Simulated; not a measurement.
Species: U LXXXI. Configuration: [Ne] 3s2. All-electron calculation, Dirac Kohn-Sham, PBE, spin-unpolarised, spherical densities, finite nucleus; Fermi nuclear charge, rms radius 5.8571 fm. Program: a radial shooting solver on a logarithmic mesh with Libxc functionals. Some entries of the table are withheld. Estimate them.

orbital  occ.  eigenvalue (Ry)  <r^2> (bohr^2)  <1/r> (bohr^-1)
1s1/2       2        -9091.778       0.0002617            122.5
2s1/2       2        -2147.515        0.003759              (1)
2p1/2       2        -2101.227        0.002577              (2)
2p3/2       4        -1811.726        0.003673              (3)
3s1/2       2        -878.3646         0.02138            12.44
3p1/2       0              (4)             (5)            12.36
3p3/2       0              (6)             (7)            10.08
4s1/2       0        -470.7434         0.07320            6.513

Answer. 
(1) 2s1/2 <1/r> (bohr^-1): 31.39
(2) 2p1/2 <1/r> (bohr^-1): 31.31
(3) 2p3/2 <1/r> (bohr^-1): 23.12
(4) 3p1/2 eigenvalue (Ry): -861.9753
(5) 3p1/2 <r^2> (bohr^2): 0.01879
(6) 3p3/2 eigenvalue (Ry): -781.9010
(7) 3p3/2 <r^2> (bohr^2): 0.02317

The run behind this took 0.06 s on one thread (processor not recorded).
